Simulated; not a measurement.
The structure below was handed to an optimiser as a first guess. TiI4, start shape: seesaw.

```xyz
5

Ti    -0.2962    -0.5130     0.0000
I     -0.2962    -0.5130     2.9618
I     -0.2962    -0.5130    -2.9618
I      2.6656    -0.5130     0.0000
I     -1.7771     2.0520     0.0000
```
Charge 0, spin multiplicity 1.

Does this structure survive relaxation with PBE/def2-TZVP with def2 ECPs, restricted, and what comes out?

After 9 energy evaluations the energy has fallen by 300.1 kJ/mol and the intended bonds are there, in a shape that is tetrahedral. The end point (Td): minimum.

Final distances Ti1–I2 2.554 Å, Ti1–I3 2.554 Å, Ti1–I4 2.554 Å, Ti1–I5 2.554 Å; angles at Ti1 109, 109, 109, 109, 109, 109°.

Bonds are judged by distance (1.2 times the sum of covalent radii, 1.32 for bridging hydrogen, 1.5 where pieces are held stiffly; atoms across a flat four-ring of two O, N, S or halogen bridges, and doubly bridged s-block atoms, are not joined).
